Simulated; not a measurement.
Fr2.75+, configuration [Hg] 6p(up 2.75, down 1.5) (fractional occupations, a model configuration). Calculated with a radial shooting solver on a logarithmic mesh with Libxc functionals: scalar-relativistic Kohn-Sham, SCAN, spin-polarised, spherical densities, finite nucleus; meta-GGA in the generalised Kohn-Sham scheme; Fermi nuclear charge, rms radius 5.6951 fm.

Radial electron density D(r) = 4 pi r^2 rho(r):

```
   r/bohr * D(r) (the largest magnitude, 167, reaches the edge; | marks zero)
 0.001045 |     *
 0.001217 |      *
 0.001405 |        *
 0.001636 |         *
 0.001889 |           *
 0.002199 |              *
 0.002561 |                 *
 0.002957 |                    *
 0.003443 |                       *
 0.003976 |                          *
 0.004628 |                              *
 0.005345 |                                 *
 0.006223 |                                    *
 0.007187 |                                      *
 0.008366 |                                       *
  0.00974 |                                        *
  0.01125 |                                       *
  0.01309 |                                      *
  0.01512 |                                    *
  0.01761 |                                   *
  0.02033 |                                   *
  0.02367 |                                     *
  0.02734 |                                         *
  0.03182 |                                              *
  0.03705 |                                                   *
  0.04279 |                                                      *
  0.04981 |                                                      *
  0.05753 |                                                  *
  0.06697 |                                              *
  0.07734 |                                           *
  0.09004 |                                            *
    0.104 |                                               *
   0.1211 |                                                   *
   0.1409 |                                                  *
   0.1628 |                                            *
   0.1895 |                                   *
   0.2188 |                              *
   0.2547 |                               *
   0.2942 |                                   *
   0.3425 |                                   *
   0.3955 |                              *
   0.4605 |                     *
    0.536 |              *
   0.6191 |           *
   0.7207 |          *
   0.8323 |         *
    0.969 |       *
    1.119 |    *
    1.303 |   *
    1.505 |  *
    1.751 | *
    2.039 |*
    2.355 |*
    2.741 |*
    3.166 *
    3.686 *
    4.257 *
    4.955 *
    5.723 *
    6.662 *
```

D(r) has 4 maxima, at r = 0.00951, 0.0456, 0.127, 0.321 bohr, and minima at 0.0189, 0.0811, 0.228 bohr, inside which lie 1.86, 10.92, 30.05 electrons.

The calculation behind this needed 0.39 s of wall time on one thread (processor not recorded).
